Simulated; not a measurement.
Consider the formal exchange of groups at the Si–C bond: `C=C([SiH3])[SiH2]O` + `OC(O)F` → `OC(O)[SiH3]` + `C=C(F)[SiH2]O`.

Computed with an electronic-structure code on PBE0-D4/def2-TZVP structures; ΔE is electronic, products minus reactants. CBS: MP2 limit from def2 TZ/QZ plus the TZ coupled-cluster correction, frozen cores. Functionals use def2-TZVPP. B3LYP here is the variant with VWN-RPA as its local correlation; programs differ in this. Each species was taken in one conformer, which may not be the lowest.

```json
{"level": "PBE-D4", "ΔE (kJ/mol)": "76.1"}
{"level": "B3LYP-D4", "ΔE (kJ/mol)": "79.5"}
{"level": "PBE", "ΔE (kJ/mol)": "73.1"}
{"level": "MP2/CBS(def2)", "ΔE (kJ/mol)": "93.3"}
```

(1) What does CCSD(T)/CBS give? (Estimate.)

Largest T1 diagnostic among the species: 0.012.

Answers

(1) Computed: +87.5 kJ/mol. The listed levels differ from it by -11.4, -8.0, -14.4, 5.8 kJ/mol.

From PBE to PBE0 (25 % exact exchange), in def2-TZVPP and without D4, ΔE moves by +10.9 kJ/mol. The D4 term adds +4.8 kJ/mol with B3LYP and +2.8 kJ/mol with PBE0; it sums over pairs of atoms, weighted by their polarisabilities, and B3LYP, whose exchange is more repulsive, gets the larger term.

CCSD(T)/CBS has its own doubt, a few kJ/mol and more with outer-core shells, so smaller differences from it don't rank the levels.

Wall-clock times of runs on species here (7 to 13 atoms): PBE-D4/def2-TZVPP single point (4 runs), 1.8 to 3.3 s each; B3LYP-D4/def2-TZVPP single point (4 runs), 2.6 to 5.5 s each; PBE0-D4/def2-TZVP relaxation (4 runs), 15 to 36 s each; CCSD(T)/def2-TZVPP single point (4 runs), 44 s to 3.1 min each. They ran on 2 to 4 threads of Arm Neoverse V1 or Arm Neoverse V2. The hosts were shared, and the program was a development build.
